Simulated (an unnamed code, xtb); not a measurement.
One start relaxed at several levels (xtb for GFN2-xTB, else the unnamed code in def2-TZVP; the unnamed code runs restricted): C2H6Cl2Si (intended: SMILES [SiH3]CC(Cl)Cl), all coordinates scaled by 1.20.

```xyz
11

Si     0.4835    -1.4921     0.8507
C      0.2704     0.7271     0.4771
C     -0.6144     1.1492    -1.0817
Cl    -2.6289     0.4194    -1.0804
Cl     0.4204     0.4211    -2.8108
H      1.3975    -2.2394    -0.4604
H      1.3455    -1.7425     2.3695
H     -1.1101    -2.2408     0.9626
H     -0.3824     1.2601     1.5094
H      1.4909     1.2611     0.4464
H     -0.6723     2.4767    -1.1823
```
Charge 0, spin multiplicity 1.

The start has about Cs symmetry, which a relaxation tends to keep; saddle points are then followed down their imaginary modes, and whether a run stops on one can hang on numerical noise. Bonds are judged by distance (1.2 times the sum of covalent radii, 1.32 for bridging hydrogen, 1.5 where pieces are held stiffly; atoms across a flat four-ring of two O, N, S or halogen bridges, and doubly bridged s-block atoms, are not joined).

```csv
level,first stationary point,lowering from it (kcal/mol),final structure,point group,C–C bonds (Å),C–Cl bonds (Å),C–Si bonds (Å),lowest mode (cm⁻¹),"rough cost (core-s, shared machine)"
GFN2-xTB,probably a shallow saddle point (28i cm⁻¹; another run reaches a lower structure with the same bonds),0.0,same bonds,C1,1.506,1.779 to 1.781,1.917,39,-
PBE,not proven a minimum (small imaginary modes left: 10i cm⁻¹),0.0,same bonds,Cs,1.516,1.800,1.906,10i,400
PBE0,not proven a minimum (small imaginary modes left: 14i cm⁻¹),0.0,same bonds,Cs,(withheld),(withheld),(withheld),14i,800
```

Q: Estimate the withheld PBE0 entries.

A: 
- PBE0, C–C bonds (Å): 1.510
- PBE0, C–Cl bonds (Å): 1.780
- PBE0, C–Si bonds (Å): 1.894

PBE: Another start of this set ends 8.66 kcal/mol lower at this level (C[SiH2]C(Cl)Cl; Cs).
PBE0: Another start of this set ends 8.46 kcal/mol lower at this level (C[SiH2]C(Cl)Cl; Cs).
